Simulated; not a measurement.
Reactions of CH6B2GeO, SMILES `[GeH3][CH]1BOB1`.

Gas-phase electronic energies from the program, PBE0-D4/def2-TZVP geometries. CCSD(T)/CBS adds triple-zeta CCSD(T) − MP2 to the extrapolated MP2 energy (def2 sets, frozen cores). This one scheme is used for every species, atoms too. No spin–orbit coupling; open shells (•) take unrestricted orbitals. Spin–orbit coupling would lower the free atoms: a little for B, C, O; clearly for Ge. Bonds to Ge are less sure, by a few kJ/mol each and by 10 to 20 or more in all where they break to atoms, as the def2 sets lack core-valence functions. Scalar relativity is left out up to krypton. Each species was taken in one conformer, which may not be the lowest.

Question: Order these by ΔE at CCSD(T)/CBS, lowest first. (Estimate.)
A. `[GeH3][CH]1BOB1` + CH₄ → `CC1BOB1` + GeH₄
B. `[GeH3][CH]1BOB1` → `B1CBO1` + `[GeH2]`
C. `[GeH3][CH]1BOB1` → 2 B• + C• + Ge• + 6 H• + O•
D. `[GeH3][CH]1BOB1` + `[OH][GeH3]` → `[GeH3][O][GeH3]` + `B1CBO1`
E. `[GeH3][CH]1BOB1` + `BC(=C)O` → `BC(=C)[O][GeH3]` + `B1CBO1`
F. `[GeH3][CH]1BOB1` + `SS` → `S[S][GeH3]` + `B1CBO1`
G. `[GeH3][CH]1BOB1` + `CC=S` → `C[C](=S)[GeH3]` + `B1CBO1`
H. `[GeH3][CH]1BOB1` + `BC(C)F` → `B[CH](F)[GeH3]` + `CC1BOB1`

Answer: F (-34.7 kJ/mol), D (-19.5 kJ/mol), E (-6.3 kJ/mol), G (+24.2 kJ/mol), H (+35.0 kJ/mol), A (+67.5 kJ/mol), B (+181.1 kJ/mol), C (+4112.4 kJ/mol).

Largest T1 diagnostic: 0.016, for `CC=S`.

Wall-clock times of runs on species here (3 to 12 atoms): PBE0-D4/def2-TZVP relaxation (16 runs), 0.85 s to 2.2 min each; PBE0-D4/def2-TZVP vibrational analysis (13 runs), 1.7 s to 6.5 min each. They ran on 2 to 4 threads of various Arm Neoverse and Intel Xeon processors (where recorded). Some hosts were shared with other jobs. The program was a development build.
